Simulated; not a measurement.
The structure below was handed to an optimiser as a first guess. H8Si4, drawn as [SiH][SiH]([SiH3])[SiH3].

```xyz
12

Si     1.9132     0.0172     0.6942
Si    -0.6379     2.4222    -0.2975
Si    -1.4746    -1.1082     0.0004
Si     0.1163     0.3413    -0.5889
H      2.4027    -1.3566     0.5077
H      2.9630     0.9740     0.3146
H      1.5447     0.2216     2.1028
H     -1.8373     2.6219    -1.1240
H     -2.6643    -0.8927    -0.8362
H     -0.9775    -2.4791    -0.1866
H     -1.8206    -0.8981     1.4139
H      0.4725     0.1365    -2.0006
```
Charge 0, spin multiplicity 1.

Method: PBE-D3(BJ)/def2-TZVP, restricted.

After 60 energy evaluations the energy has fallen by 1.14 eV and it rearranges. Against the intended bonding: Newly counted as bonds: Si2–H9 (3.92 → 1.72 Å). The end point (C1): minimum.

Final geometry:
```xyz
12

Si     2.1323     0.0915     0.8908
Si    -1.4113     1.7548    -0.2998
Si    -1.4214    -0.9293    -0.1526
Si     0.4430     0.2759    -0.7022
H      2.9043    -1.1826     0.7500
H      3.0909     1.2375     0.7975
H      1.4806     0.1206     2.2377
H     -1.9152     1.3674    -1.6995
H     -2.3159     0.4115     0.2793
H     -2.2668    -1.6130    -1.1716
H     -1.5481    -1.5602     1.1951
H      0.8278     0.0258    -2.1250
```

Another start of this set ends 1.28 eV lower at this level ([SiH2]1[SiH2][SiH2][SiH2]1; D2d). On the way the run lingered on a plateau 0.274 eV above its end. Bonds are judged by distance (1.2 times the sum of covalent radii, 1.32 for bridging hydrogen, 1.5 where pieces are held stiffly; atoms across a flat four-ring of two O, N, S or halogen bridges, and doubly bridged s-block atoms, are not joined).

The first relaxation and Hessian took about 11 core-minutes (a rough figure).
